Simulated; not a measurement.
A set of 12 reactions (ligand exchange), with CCSD(T)/CBS values in kJ/mol:

```csv
reaction,ΔE
`C[B]([SiH3])[GaH2]` + CH₃OH → `COB(C)[SiH3]` + `[GaH3]`,-147.2
`O[SiH2][SiH](O)O` + H–F → `O[SiH2]F` + `O[SiH2]O`,-171.5
`C[SiH2][SiH2][TeH]` + HCl → `C[SiH2][SiH2]Cl` + H₂Te,-21.4
`[NH2][Ga]([SiH3])[BH]F` + `BC=N` → `B/C=N\BF` + `[NH2][GaH][SiH3]`,-114.0
`C[N]=[W](=[O])([OH])[OH]` + HCl → `C[N]=[W](=[O])([OH])[Cl]` + H₂O,-39.5
`C[SiH](I)C=N` + HCl → `C[SiH](Cl)I` + `C=N`,-102.5
`[OH][Zr]([F])([F])[Cl]` + H₂Se → `[OH][Zr]([F])([F])[SeH]` + HCl,59.4
`N#[C][SnH]([Cl])[Cl]` + HBr → `[Cl][SnH]([Cl])[Br]` + `C#N`,-92.0
`[F][Ga]([F])[NH][GaH2]` + `OC#CO` → `OC#C[O][GaH2]` + `[NH2][Ga]([F])[F]`,-17.2
`N#[C][SnH]([Cl])[Cl]` + CH₃OH → `C[O][SnH]([Cl])[Cl]` + `C#N`,-21.4
`[F][Ga]([F])[NH][GaH2]` + H₂Se → `[F][Ga]([F])[SeH]` + `[NH2][GaH2]`,-50.1
`C[SiH](I)C=N` + NH₃ → `C[SiH](N)I` + `C=N`,-63.3
```

Calculated with an electronic-structure code (gas phase, PBE0-D4/def2-TZVP geometries, no zero-point term in ΔE). CBS: MP2 limit from def2 TZ/QZ plus the TZ coupled-cluster correction, frozen cores. This one scheme is used for every species. Functionals use def2-TZVPP. B3LYP here is the variant with VWN-RPA as its local correlation; programs differ in this. def2 core potentials past Kr. For Br, Ga, I, Se, Sn, Te, W, Zr outer-core shells are correlated without core-valence functions, which leaves a few kJ/mol of doubt a bond. Scalar relativity is left out up to krypton. One conformer a species, not always the lowest. Close contacts that the SMILES don't draw, and that count in the energies: N···B 1.97 Å in `B/C=N\BF`.

Question: Give the mean, mean absolute and largest difference (level minus CCSD(T)/CBS, kJ/mol) for: r2SCAN-D4, PBE0-D4, ωB97M-V, B2PLYP, PBE0, B3LYP, HF/def2-TZVPP, MP2/def2-TZVPP, CCSD/def2-TZVPP, CCSD(T)/def2-TZVPP, HF/def2-QZVPP, MP2/def2-QZVPP, SCS-MP2/def2-QZVPP, MP2/CBS(def2). (An estimate is asked.)

Answer: Computed: 
```tsv
level	mean	mean absolute	largest
r2SCAN-D4	-4.0	5.8	-22.9
PBE0-D4	0.3	4.9	18.0
ωB97M-V	-2.4	5.7	-12.3
B2PLYP	-3.7	5.6	-11.0
PBE0	-0.6	5.1	-11.9
B3LYP	-3.7	6.9	-13.3
HF/def2-TZVPP	-5.4	14.5	-36.3
MP2/def2-TZVPP	-2.7	5.5	-13.0
CCSD/def2-TZVPP	1.1	5.4	11.0
CCSD(T)/def2-TZVPP	1.2	3.9	12.5
HF/def2-QZVPP	-6.2	14.8	-39.1
MP2/def2-QZVPP	-3.6	4.6	-13.9
SCS-MP2/def2-QZVPP	-2.8	4.8	-14.0
MP2/CBS(def2)	-3.9	4.6	-15.4
```

The largest T1 diagnostic in the set is 0.021, for `C[N]=[W](=[O])([OH])[OH]` (customary mark 0.02).

CCSD(T)/CBS is a level of theory with its own doubt, and the functionals carry their triple-zeta basis error, so these figures describe this set and don't rank the functionals.

Wall times of runs on species here (2 to 14 atoms): PBE0-D4/def2-TZVPP single point (38 runs), 0.15 to 8.5 s each on 2 to 4 threads; B97M-V/def2-TZVPP single point (37 runs), 0.45 to 17 s each on 2 to 4 threads; wB97M-V/def2-TZVPP single point (38 runs), 0.55 to 27 s each on 2 to 4 threads; CCSD(T)/def2-TZVPP single point (38 runs), 0.25 s to 13 min each on 2 to 4 threads, plus one NVIDIA H100 GPU for 4 of the runs; MP2/def2-QZVPP single point (23 runs), 4.9 to 35 s each on 2 to 4 threads, plus one NVIDIA H100 GPU for one of the runs; PBE0-D4/def2-TZVP vibrational analysis (37 runs), 0.8 s to 7.8 min each on 2 to 4 threads, plus one NVIDIA H100 GPU for one of the runs. They ran on various AMD EPYC, Arm Neoverse and Intel Xeon processors (where recorded). Some hosts and some GPUs were shared with other jobs. The program was a development build.
